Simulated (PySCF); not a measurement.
In(Me)(OH)2(PH3) (CH₈InO₂P), SMILES P.[OH][In]([CH3])[OH] (of its parts, which are bonded in the computed structure), neutral, multiplicity 1.

The structure is a stationary point at r2SCAN-D4/def2-SVP. The def2 effective core potentials stand for the cores of In; spin–orbit coupling is left out. Other conformers were not sampled.

Computed with TDA-PBE0/def2-SVPD in PySCF 2.14.0.

Vertical excitations. 

Problem. Give excitation energies, oscillator strengths and character. (Estimate from the structure and the level; the computed values follow.)

Solution. 
```csv
state,energy (eV),λ (nm),f,main pairs
S1,5.63,220,0.059,"HOMO→LUMO 68 %, HOMO−1→LUMO 21 %"
S2,5.70,218,0.073,"HOMO−1→LUMO 70 %, HOMO→LUMO 20 %"
S3,6.31,197,0.141,"HOMO−2→LUMO 58 %, HOMO−3→LUMO 13 %, HOMO−1→LUMO+2 10 %"
S4,6.43,193,0.020,"HOMO→LUMO+1 50 %, HOMO→LUMO+3 20 %, HOMO→LUMO+2 19 %"
S5,6.45,192,0.067,"HOMO−3→LUMO 54 %, HOMO→LUMO+2 22 %"
S6,6.52,190,0.076,"HOMO→LUMO+1 42 %, HOMO→LUMO+3 21 %, HOMO−2→LUMO 13 %, HOMO→LUMO+2 12 %"
S7,6.77,183,0.113,"HOMO→LUMO+2 30 %, HOMO→LUMO+3 29 %, HOMO−2→LUMO+2 12 %, HOMO−1→LUMO+2 7 %"
S8,6.87,180,0.015,"HOMO−1→LUMO+3 45 %, HOMO−1→LUMO+1 37 %"
S9,6.98,178,0.008,"HOMO−1→LUMO+1 43 %, HOMO−1→LUMO+3 40 %"
S10,6.99,177,0.004,"HOMO−2→LUMO+2 51 %, HOMO−2→LUMO+3 12 %, HOMO−1→LUMO+2 10 %"
T1,5.09,244,0,HOMO→LUMO 77 %
T2,5.28,235,0,HOMO−1→LUMO 85 %
T3,5.44,228,0,HOMO−2→LUMO 73 %
T4,5.75,215,0,HOMO−3→LUMO 74 %
```
Triplets are in the Tamm–Dancoff approximation.
